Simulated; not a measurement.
Os12+, configuration [Kr] 4d10 4f14 5s2 5p2 (the NIST ground configuration).

All-electron calculation, scalar-relativistic Kohn-Sham, PBE, spin-unpolarised, spherical densities, finite nucleus; Fermi nuclear charge, rms radius 5.4126 fm. Program: a radial shooting solver on a logarithmic mesh with Libxc functionals.

Energy parts (eV):
part                       energy
total                  -468196.66
kinetic                 518839.20
electron-nucleus      -1146140.65
Hartree                 168099.86
exchange-correlation     -8995.07

Orbitals (lengths in bohr, moments of r in powers of bohr; r(max) is where P^2 peaks):
orbital  occ.  eigenvalue (eV)       <r^4>      <r^2>   r(max)      <r>
1s          2        -74070.30   5.124e-07  0.0004336  0.01103  0.01774
2s          2        -13083.27  0.00007624   0.006642  0.06340  0.07490
2p          6        -11424.36  0.00006059   0.005530  0.05219  0.06727
3s          2        -3210.557    0.002780    0.04297   0.1787   0.1939
3p          6        -2723.128    0.003013    0.04385   0.1773   0.1945
3d         10        -2178.103    0.002321    0.03633   0.1444   0.1761
4s          2        -846.8903     0.06377     0.2100   0.4047   0.4315
4p          6        -686.7775     0.08455     0.2389   0.4249   0.4586
4d         10        -487.6058      0.1184     0.2734   0.4340   0.4865
4f         14        -265.0616      0.2310     0.3437   0.4033   0.5342
5s          2        -292.1836       1.338     0.9813   0.8856   0.9389
5p          2        -245.0434       1.998      1.195   0.9725    1.035
5d          0        -185.0845       3.727      1.619    1.119    1.202
6s          0        -148.3260       14.64      3.311    1.727    1.728

The highest occupied level is 5p at -245.04 eV. The electron density at the nucleus is 1.789e+06 e/bohr^3 (large components only). The density falls to 0.001 e/bohr^3 at r = 2.11 bohr.

The calculation behind this took 0.19 s of wall time on one thread (processor not recorded).
